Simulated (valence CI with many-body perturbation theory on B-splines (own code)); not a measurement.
Rg¹⁰⁴⁺: calculated level list

Computed by configuration interaction combined with many-body perturbation theory (CI+MBPT): five valence electrons over a frozen Dirac-Fock core [He], radial functions for each j: 11 s, 11 p, 10 d, 8 f, 5 g, 2 h, with the one-electron correlation potential Σ1, the two-electron term Σ2, the three-electron term Σ3, Breit, model QED; selected CI, second order for the rest, scaled by the run's own slope (own B-spline code, finite nucleus).

The last digits are not significant, and no measured levels were compared; by estimate large intervals hold to a few tenths of a per cent, small ones and those within an open d or f shell to about a per cent. Among the levels kept, up to 5000 cm⁻¹ of a level comes from second order outside the variational space, and about a tenth of that is noise between levels of different J, which matters for small intervals. The start configuration was taken from a lighter ion of the sequence.

Levels 91 to 109 of 109, with energies above the lowest level, (2s^2 2p1/2^2 2p3/2) J=3/2. "Leading %" is the weight of the configuration and term that name the level; weights of strongly mixed levels are sums over their largest components and can fall short. In the jj column 3d3/2^4 stands for four electrons in 3d with j = 3/2. Lifetimes count E1, E2, E3, M1 and M2 decay at the calculated energies, and are blank where another channel may lead or the interval is too uncertain; long ones can be off by a factor of two.

```tsv
No.	Configuration	Term	J	E (eV)	Leading %	Lifetime	Second component	g	Leading jj
91	2s2p³3d	⁴D°	7/2	34051	41	93.6 as	26 % 2s2p³3d ²F°	1.258	2s 2p1/2^2 2p3/2 3d5/2 (100 %)
92	2s2p³3d	²D°	3/2	34068	31	143 as	19 % 2s2p³3d ⁴D°	1.161	2s 2p1/2^2 2p3/2 3d5/2 (100 %)
93	2s2p³3d	²P°	1/2	34100	51	114 as	22 % 2s2p³3d ⁴D°	0.829	2s 2p1/2^2 2p3/2 3d5/2 (100 %)
94	2s2p³3d	²F°	7/2	34192	37	281 as	22 % 2s2p³3d ⁴D°	1.148	2s 2p1/2^2 2p3/2 3d5/2 (100 %)
95	2s2p³3d	²D°	5/2	34215	42	80.9 as	11 % 2s2p³3d ⁴D°	1.131	2s 2p1/2^2 2p3/2 3d5/2 (100 %)
96	2s2p³3d	²P°	3/2	34223	34	114 as	17 % 2s2p³3d ²D°	1.235	2s 2p1/2^2 2p3/2 3d5/2 (100 %)
97	2s²2p²6s	⁴P	1/2	35087	45	1.97 fs	33 % 2s²2p²6s ²S	1.990	2s^2 2p1/2^2 6s (100 %)
98	2s²2p²6p	²P°	1/2	35107	48	2.38 fs	37 % 2s²2p²6p ⁴D°	0.653	2s^2 2p1/2^2 6p1/2 (100 %)
99	2s²2p²6p	²P°	3/2	35472	37	7.63 fs	19 % 2s²2p²6p ⁴D°	1.325	2s^2 2p1/2^2 6p3/2 (100 %)
100	2s²2p²6d	²D	3/2	35486	44	2.27 fs	31 % 2s²2p²6d ⁴F	0.790	2s^2 2p1/2^2 6d3/2 (100 %)
101	2s²2p²6d	²D	5/2	35568	38	909 as	17 % 2s²2p²6d ⁴D	1.192	2s^2 2p1/2^2 6d5/2 (100 %)
102	2s²2p²6f	²F°	5/2	35574	43	1.73 fs	29 % 2s²2p²6f ⁴G°	0.848	2s^2 2p1/2^2 6f5/2 (100 %)
103	2s²2p²6f	²F°	7/2	35611	39	1.79 fs	17 % 2s²2p²6f ²G°	1.135	2s^2 2p1/2^2 6f7/2 (100 %)
104	2s²2p²6g	²G	7/2	35611	42	3.09 fs	27 % 2s²2p²6g ⁴H	0.880	2s^2 2p1/2^2 6g7/2 (100 %)
105	2s²2p²6g	²G	9/2	35632	39	3.19 fs	17 % 2s²2p²6g ⁴F	1.103	2s^2 2p1/2^2 6g9/2 (100 %)
106	2s²2p²6h	²H°	9/2	35632	42	4.82 fs	26 % 2s²2p²6h ⁴I°	0.901	2s^2 2p1/2^2 6h9/2 (100 %)
107	2s²2p²6h	²H°	11/2	35646	39	4.90 fs	18 % 2s²2p²6h ⁴G°	1.083	2s^2 2p1/2^2 6h11/2 (100 %)
108	2s²2p²7s	⁴P	1/2	36405	45	2.88 fs	33 % 2s²2p²7s ²S	1.994	2s^2 2p1/2^2 7s (100 %)
109	2s²2p²7p	²P°	1/2	36417	48	3.43 fs	37 % 2s²2p²7p ⁴D°	0.657	2s^2 2p1/2^2 7p1/2 (100 %)
```

Time and hardware: the calculation behind this took 84 s on one thread of Arm Neoverse V1. The host was shared, so the time is rough.
